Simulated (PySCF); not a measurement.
Start geometry of `C([SiH2]C=C)(O)=O` from GFN2-xTB (Å):
```
atom  x, y, z in Å
C1     2.443   -0.158   -0.709
C2     1.177   -0.494   -0.412
Si3   -0.146    0.661    0.283
C4    -1.724   -0.341    0.364
O5    -1.892   -1.536    0.179
O6    -2.802    0.449    0.667
H7     2.780    0.877   -0.573
H8     3.162   -0.820   -1.118
H9     0.888   -1.515   -0.555
H10   -0.389    1.834   -0.537
H11    0.160    1.085    1.674
H12   -3.618   -0.069    0.728
```

Question: What comes out of this run: PBE0-D3(BJ)/def2-SVP geometry optimisation, gas phase (PySCF)?

Answer: 
```
atom  x, y, z in Å
C1     2.2889   -0.0270   -0.8156
C2     1.3035   -0.4527   -0.0173
Si3   -0.1158    0.6166    0.5341
C4    -1.7387   -0.3684    0.1826
O5    -1.7599   -1.5471   -0.0633
O6    -2.8547    0.3707    0.2697
H7     2.3241    0.9984   -1.2016
H8     3.1087   -0.6841   -1.1268
H9     1.3157   -1.4966    0.3211
H10   -0.1227    1.9167   -0.1981
H11   -0.1058    0.8741    2.0066
H12   -3.6031   -0.2290    0.1000
```

The energy falls by 4.7 kcal/mol over 12 energy and gradient evaluations, the largest force component goes from 0.0556 to 3.3e-04 Eh/bohr, and the atoms move by 0.468 Å rms after alignment. The bond that changes most is Si3–C4 (SiH2 silicon to carbonyl carbon), which lengthens by 0.059 Å. Bonds longer at the end by more than 0.005 Å: 6 of 11; shorter: 4. Among the angles that change most is Si3–C4–O5, from 129.4° to 123.5°. Among the dihedrals that turn most is C1–C2–Si3–H10, from 57° to 9°. Rotational constants go from 7064, 1520, 1273 to 6373, 1565, 1342 MHz. The orientation of the end geometry is arbitrary; only internal coordinates are fixed.

The run used 118 basis functions and 91 SCF cycles in all. On an Arm Neoverse V1 with one thread, no GPU (shared host), this took 57 s of wall time and 0.50 GiB of memory at its peak.

Not checked by PBE0-D3(BJ)/def2-SVP frequencies. One conformer, not necessarily the lowest.
